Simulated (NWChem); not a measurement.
# BNH$_{6}$O; SMILES of its parts OB.N

```xyz
9

B     -0.6060     0.2480    -0.0036
H     -1.2721     0.1791     1.0298
H     -1.2785     0.1840    -1.0367
O      0.4265     1.2324     0.0318
H      0.5081     1.6734    -0.8148
N      0.1913    -1.2361     0.0297
H      0.7762    -1.3736    -0.7958
H     -0.4659    -2.0136     0.0993
H      0.8021    -1.2539     0.8478
```
Atoms are numbered in this order, from 1.

Results from NWChem. Pople sets run with spherical d functions. Coordinates come from a PBE0/def2-SVP optimisation. GIAO values for the isolated, static molecule; σ is the absolute isotropic shielding, δ = σ(reference) − σ with the isolated reference molecule computed at the same levels (11B: boron trifluoride, 1H: tetramethylsilane, 15N: ammonia, 17O: water).

**Question.** What does the run give for Hartree-Fock/6-31G*? Quantities: δ B1 (ppm); δ H2 (ppm); δ H3 (ppm); δ O4 (ppm); δ H5 (ppm); δ N6 (ppm); δ H7 (rotor mean) (ppm).

**Answer.** 
- δ B1 (ppm): -9.5
- δ H2 (ppm): 3.37
- δ H3 (ppm): 3.28
- δ O4 (ppm): 5.5
- δ H5 (ppm): 0.58
- δ N6 (ppm): 33.2
- δ H7 (rotor mean) (ppm): 2.17
